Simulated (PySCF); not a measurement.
Run record for `C=C(/C=C/C)B(Cl)Cl`: PBE0/def2-SVPD, energy threshold 1e-07 Eh, full TDDFT, 3 singlets.

Method: TDDFT PBE0/def2-SVPD, vertical, gas phase, core orbitals frozen in the response (PySCF 2.14.0, density-fitted response routines). Geometry: GFN2-xTB. A driver script takes a list of jobs; this job's settings line and coordinates (Å) are shown.

Command:
```bash
OMP_NUM_THREADS=1 python probes_run.py task.json out
```

Input:
```
{"job": {"kind": "uv", "xc": "PBE0", "basis": "def2-SVPD", "nstates": 3, "ntriplets": 0, "tda": false, "scf": {"conv": 1e-07}}, "charge": 0, "multiplicity": 1}
C      1.883695    -1.499950     0.362658
C      1.194374    -0.380469     0.079092
C     -0.258255    -0.478708    -0.063840
C     -1.123084     0.529283     0.011689
C     -2.598399     0.369408    -0.109787
B      1.976622     0.956114    -0.163701
Cl     1.417147     2.167667    -1.249712
Cl     3.506955     1.211935     0.584888
H      1.391986    -2.452508     0.477404
H      2.952876    -1.493923     0.485320
H     -0.638220    -1.484433    -0.197693
H     -0.777883     1.539699     0.179143
H     -3.088973     0.709916     0.801812
H     -2.973127     0.981620    -0.929411
H     -2.870128    -0.667662    -0.289774
```

Q: What does the run print?

A: 
```
final grid: 128344 points
cycle   1  E = -1139.0083152170  dE =  9.614e-01  |g| = 3.700e-01  |ddm| = 6.605e+00
cycle   2  E = -1139.0091766331  dE = -8.614e-04  |g| = 3.803e-01  |ddm| = 1.811e+00
cycle   3  E = -1139.0481038121  dE = -3.893e-02  |g| = 4.552e-02  |ddm| = 8.155e-01
cycle   4  E = -1139.0485516983  dE = -4.479e-04  |g| = 2.411e-02  |ddm| = 1.585e-01
cycle   5  E = -1139.0486992330  dE = -1.475e-04  |g| = 9.121e-03  |ddm| = 6.092e-02
cycle   6  E = -1139.0487202767  dE = -2.104e-05  |g| = 2.131e-03  |ddm| = 1.878e-02
cycle   7  E = -1139.0487214704  dE = -1.194e-06  |g| = 5.703e-04  |ddm| = 4.942e-03
cycle   8  E = -1139.0487215586  dE = -8.818e-08  |g| = 1.397e-04  |ddm| = 1.380e-03
converged SCF energy = -1139.0487215586

Static polarisability (au): isotropic 104.574, principal 72.265 104.849 136.608

Singlet excitations
state   eV       nm        f      main configurations
  1   4.0808    303.8   0.05972   H->L 0.94
  2   5.4495    227.5   0.01486   H-1->L 0.70, H-2->L 0.23
  3   5.4787    226.3   0.02012   H-2->L 0.73, H-1->L 0.18
```

H and L stand for HOMO and LUMO; the number after each pair is its weight.

Q: Give S1 in cm⁻¹ and kJ/mol.

A: 4.0808 eV × 8065.54 = 32914 cm⁻¹; × 96.485 = 393.7 kJ/mol.

Q: Give the mean polarisability as a volume in Å³, and the ratio of the largest to the smallest principal value.

A: 104.574 au × 0.148185 = 15.50 Å³; 136.608/72.265 = 1.89.

In short: SCF converged in 8 cycles with 230 basis and 886 fitting functions; HOMO -6.85 eV, LUMO -1.96 eV; lowest singlet 4.08 eV; mean polarisability 104.6 au.

Q: Estimate the wall time. Hardware: one thread of an Intel Xeon Platinum 8488C, on a shared host. And the peak memory of the process?

A: About 27 s, with 0.92 GiB resident at the peak, the Python interpreter and its libraries included.

The values belong to the conformer `[CH2:1]=[C:2](/[CH:3]=[CH:4]/[CH3:5])[B:6]([Cl:7])[Cl:8]`: C1–C2–C3–C4 161°, C1–C2–B6–Cl7 148°.
